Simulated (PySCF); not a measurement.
Several orderings of computed values.

Species are written as SMILES; each is one conformer at its optimised geometry, gas phase, non-relativistic unless stated; the electronic structure was computed with PySCF and density fitting.

Dipoles, sizes and rotational constants follow the conformer. The torsions of the flexible species, by atom-mapped SMILES:
- `[CH3:1][CH2:2]/[CH:3]=[N:4]\[N:5]([CH3:6])[CH:7]1[CH2:8][CH2:9][CH2:10]1`: C1–C2–C3–N4 -166°, C3–N4–N5–C6 16°, N4–N5–C7–C8 35°
- `[NH2:1][c:2]1[cH:3][cH:4][cH:5][n:6][cH:7]1`: H–N1–C2–C3 -163°, H–N1–C2–C3 -21°
- `[CH3:1][CH2:2]/[CH:3]=[N:4]\[N:5]=[CH:6]/[C:7]([CH3:8])([CH3:9])[CH3:10]`: C1–C2–C3–N4 -130°, C3–N4–N5–C6 -109°, N5–C6–C7–C8 179°
- `[CH2:1]=[CH:2][N:3]([NH:4][CH:5]1[CH2:6][CH2:7]1)[CH:8]([CH3:9])[CH3:10]`: C1–C2–N3–N4 -10°, C2–N3–N4–C5 -68°, N3–N4–C5–C6 176°, C2–N3–C8–C9 -153°
- `[CH3:1][CH2:2]/[CH:3]=[N:4]\[N:5]=[C:6](\[CH3:7])[CH:8]([CH3:9])[CH3:10]`: C1–C2–C3–N4 -148°, C3–N4–N5–C6 -98°, N5–C6–C8–C9 -113°
- `[CH3:1][n:2]1[cH:3][cH:4][c:5]([S@@:6]([CH3:7])=[O:8])[cH:9]1`: C4–C5–S6–C7 75°
- `[CH3:1][CH2:2]/[C:3]([CH3:4])=[N:5]/[N:6]=[CH:7]/[CH:8]([CH3:9])[CH3:10]`: C1–C2–C3–C4 -66°, C3–N5–N6–C7 100°, N6–C7–C8–C9 123°

The conformers of `C1CCC(N2CCCN2)C1`, `C=CCN(C)N1CCCC1`, `CN1CCC(C(C)(C)C)=N1`, `C1CC(NN2CCCC2)C1` and `C=CN(C)N1CCCCC1` aren't listed.

(1) Rank by HOMO energy, lowest first (PBE0/pcSseg-1 at GFN2-xTB geometries).
A. `CC/C=N\N=C/C(C)(C)C`
B. `C=CCN(C)N1CCCC1`
C. `CN1CCC(C(C)(C)C)=N1`
D. `C#Cc1ccc(C#N)c(F)c1`
E. `Nc1cccnc1`
F. `C1CCC(N2CCCN2)C1`
G. `CC/C=N\N(C)C1CCC1`

(2) By how much do the two ends of that ranking differ?

(3) Rank by HOMO–LUMO gap, highest first (PBE0/pcSseg-1 at GFN2-xTB geometries).
A. `C=CCN(C)N1CCCC1`
B. `C1CC(NN2CCCC2)C1`
C. `N1CCCN1C1CCCC1`
D. `C=CN(C)N1CCCCC1`
E. `CN1CCC(C(C)(C)C)=N1`
F. `c1(F)c(C#N)ccc(c1)C#C`
G. `C=CN(NC1CC1)C(C)C`
H. `C1(N(/N=C\CC)C)CCC1`

(4) Give the two extremes of that set in kcal/mol.

(5) Rank by smallest rotational constant, lowest first (GFN2-xTB).
A. `Cn1ccc([S@@](C)=O)c1`
B. `CC/C=N\N(C)C1CCC1`
C. `C=CN(NC1CC1)C(C)C`
D. `Nc1cccnc1`
E. `CC/C(C)=N/N=C/C(C)C`
F. `CC/C=N\N=C(\C)C(C)C`

(6) Rank by dipole moment, lowest first (PBE0/pcSseg-1 at GFN2-xTB geometries).
A. `CN(C1CCC1)/N=C\CC`
B. `NC1=CC=CN=C1`
C. `C#Cc1ccc(C#N)c(F)c1`
D. `CC/C=N\N=C(\C)C(C)C`
E. `Cn1ccc([S@@](C)=O)c1`
F. `C=CN(NC1CC1)C(C)C`

(7) By how much do the two ends of that ranking differ?

Results:

(1) D (-7.64 eV), A (-6.53 eV), F (-6.33 eV), E (-6.21 eV), G (-5.69 eV), C (-5.55 eV), B (-5.24 eV).

(2) By 2.40 eV, between `C=CCN(C)N1CCCC1` and `C#Cc1ccc(C#N)c(F)c1`.

(3) C (7.47 eV), B (7.30 eV), D (6.81 eV), G (6.68 eV), H (6.33 eV), E (6.19 eV), A (5.61 eV), F (5.28 eV).

(4) `C#Cc1ccc(C#N)c(F)c1`: 122 kcal/mol; `C1CCC(N2CCCN2)C1`: 172 kcal/mol.

(5) E (0.465 GHz), B (0.588 GHz), F (0.641 GHz), A (0.748 GHz), C (0.809 GHz), D (1.853 GHz).

(6) F (0.73 D), A (1.94 D), D (2.40 D), B (3.45 D), E (4.70 D), C (5.19 D).

(7) By 4.46 D, between `C#Cc1ccc(C#N)c(F)c1` and `C=CN(NC1CC1)C(C)C`.

Time and hardware: 13 timed runs behind this (PBE0/pcSseg-1 NMR shielding; inputs of 13 to 26 atoms) needed 15 s to 3.8 min of wall time each (median 73 s), on one thread of various AMD EPYC, Arm Neoverse and Intel Xeon processors (where recorded). Some hosts were shared with other jobs.
